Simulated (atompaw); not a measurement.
**Gd (Z = 64) PAW (atompaw): all-electron and pseudo phase curves**

```
Element                 : Gd (Z = 64)
Generator               : atompaw 4.2.0.5
Type                    : PAW
Functional              : PBE
Relativity              : scalar-relativistic
Frozen core             : [Kr] 4d10 5s2
Valence charge          : 16
Reference configuration : 4f7 5p6 5d1 6s2 6p0
Partial waves           : 6s (bound): rc 3.00 bohr; 6s channel at 0.35 Ry: rc 3.00 bohr; 5p (bound): rc 2.75 bohr; 6p (bound, empty): rc 3.00 bohr; 5d (bound): rc 2.00 bohr; 5d channel at 2.55 Ry: rc 2.00 bohr; 4f (bound): rc 0.75 bohr; 4f channel at 1.25 Ry: rc 0.75 bohr
Local potential         : ultrasoft scheme with l = 4 at -0.5 Ry, radius 2.25 bohr
Core correction         : smooth core density matched at 2.75 bohr
Augmentation charge     : sinc compensation charge, radius 2.15 bohr; PAW radius 3.00 bohr; waves and projectors: custom rrkj gramschmidtortho
```

The phase is arctan(r·u′/u) with u = r·R(r), unwrapped; energies in Ry, scanned from -4 to 5 Ry. A pole is an energy at which the radial function vanishes at the test radius. The pseudo phase is shifted by a multiple of π to meet the all-electron one at the reference energy, and phase errors are pseudo minus all-electron; the curves can meet again beyond the range given. Levels narrower than the energy grid can be missing from the lists of poles.

| channel | radius (bohr) | reference energy (Ry) | poles, all-electron | poles, pseudo | unbroken range about the reference energy with phases within 0.05 rad | phase error 1 Ry above the reference energy (rad) |
| --- | --- | --- | --- | --- | --- | --- |
| s | 3.00 | -0.30 | -3.62, 2.13 | -2.88, 2.06, 4.86 | -2.8 to 3.0 | -0.000 |
| p | 3.00 | -0.10 | -1.89, 3.39 | -1.89, 1.91 | below 0.5 | -0.238 |
| d | 3.00 | -0.19 | 0.47 | 0.47 | the whole range | -0.000 |
| f | 3.00 | -0.64 | -0.61, 3.16 | -0.61, 3.15 | below 4.9 | -0.000 |

Note: ghost state, extra bound levels that the all-electron valence spectrum of the same l lacks: s at -39.6 eV. A true bound ghost makes a file unfit for plane-wave use.

Phases in the p channel:

| E (Ry) | all-electron | pseudo |
| --- | --- | --- |
| -4.00 | 1.383 | 1.380 |
| -3.76 | 1.374 | 1.371 |
| -3.52 | 1.364 | 1.360 |
| -3.28 | 1.351 | 1.347 |
| -3.04 | 1.333 | 1.329 |
| -2.80 | 1.308 | 1.304 |
| -2.56 | 1.264 | 1.259 |
| -2.32 | 1.144 | 1.137 |
| -2.08 | -0.529 | -0.537 |
| -1.84 | -1.615 | -1.617 |
| -1.60 | -1.722 | -1.724 |
| -1.36 | -1.772 | -1.775 |
| -1.12 | -1.811 | -1.814 |
| -0.88 | -1.849 | -1.852 |
| -0.64 | -1.893 | -1.894 |
| -0.40 | -1.947 | -1.948 |
| -0.16 | -2.022 | -2.022 |
| 0.08 | -2.133 | -2.134 |
| 0.32 | -2.319 | -2.330 |
| 0.56 | -2.657 | -2.723 |
| 0.80 | -3.225 | -3.427 |
| 1.04 | -3.800 | -4.045 |
| 1.28 | -4.146 | -4.363 |
| 1.52 | -4.335 | -4.536 |
| 1.76 | -4.448 | -4.652 |
| 2.00 | -4.522 | -4.745 |
| 2.24 | -4.575 | -4.838 |
| 2.48 | -4.615 | -4.954 |
| 2.72 | -4.647 | -5.135 |
| 2.96 | -4.673 | -5.505 |
| 3.20 | -4.696 | -6.294 |
| 3.44 | -4.717 | -7.019 |
| 3.68 | -4.736 | -7.339 |
| 3.92 | -4.754 | -7.491 |
| 4.16 | -4.772 | -7.579 |
| 4.40 | -4.790 | -7.636 |
| 4.64 | -4.809 | -7.676 |
| 4.88 | -4.831 | -7.707 |

Cost: the atompaw run behind this took 19 s of wall time on one thread (processor not recorded).
